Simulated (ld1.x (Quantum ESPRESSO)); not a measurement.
**Before and after: TM potential for Th (Z = 90)**

ld1.x (Quantum ESPRESSO) 7.5 input, shortened:

```
&input
   title='Th', zed=90., rel=0, dft='PBESOL', iswitch=3,
   config='[Rn] 5f0 6d1 7s0 7p0'
 /
 &inputp
   pseudotype=2, tm=.true., lloc=0,
   nlcc=.true., new_core_ps=.true., rcore=0.95
 /
4
7P  2  1   0.00   0.00  3.90  3.90  0.0
6D  3  2   1.00   0.00  2.70  2.70  0.0
5F  4  3   0.00   0.00  1.85  1.85  0.0
7S  1  0   0.00   0.00  3.55  3.55  0.0
 &test
   configts(1)='5f0 6d1 7s0 7p0'
 /
```

Change: all radii but the core radius scaled by about 1.24 (s 4.42, p 4.84, d 3.36, f 2.30 bohr).

Cutoffs: the cutoffs (Ry, on a coarse ladder) from which the occupation-weighted sum of valence levels, in a spherical-Bessel basis at the reference potential, stays within 10 and 1 mRy of its value at 400 Ry; they do not see the model core or the augmentation charge, which bear on the density cutoff. Errors are all-electron minus pseudo energies relative to the spin-unpolarised reference configuration.

How do hardness, ghosts and transferability respond?

The potential gets softer (8 Ry and 18 Ry → 8 Ry and 10 Ry); the errors of the 7 common tests hardly move; neither file shows a bound ghost at the reference potential, the only one tested. A larger radius leaves more room for a smooth pseudo-wave, so fewer plane waves are needed.

| quantity | base | changed |
| --- | --- | --- |
| cutoff, loose | 8 Ry | 8 Ry |
| cutoff, tight | 18 Ry | 10 Ry |
| bound ghosts | none | none |
| error for 5f0 6d2 7s2 7p0, meV [ΔE -36.20 eV] | -191 | -194 |
| error for 5f0 6d2 7s1 7p0, meV [ΔE -30.40 eV] | -215 | -223 |
| error for 5f0 6d2 7s0 7p0, meV [ΔE -19.95 eV] | -199 | -205 |
| error for 5f0 6d2 7s1.5 7p0, meV [ΔE -33.86 eV] | -206 | -212 |
| error for 5f1 6d2 7s0 7p0, meV [ΔE -36.21 eV] | -2227 | -2037 |
| error for 5f0 6d3 7s1 7p0, meV [ΔE -36.94 eV] | -563 | -569 |
| error for 5f0 6d2.5 7s1.5 7p0, meV [ΔE -36.64 eV] | -359 | -363 |

Base: The cutoffs count occupied waves only; the empty 5f level needs 80 Ry at the loose tolerance. These tests converged, but a pseudo level misses the all-electron one widely, so the file describes the atom poorly there or has found another state: 5f1 6d2 7s0 7p0: 5f by 3.0 eV. Changed file: The cutoffs count occupied waves only; the empty 5f level needs 60 Ry at the loose tolerance. These tests converged, but a pseudo level misses the all-electron one widely, so the file describes the atom poorly there or has found another state: 5f1 6d2 7s0 7p0: 5f by 2.7 eV.

Timing: two timed runs behind this took 2 s of wall time each, on one thread (processor not recorded).
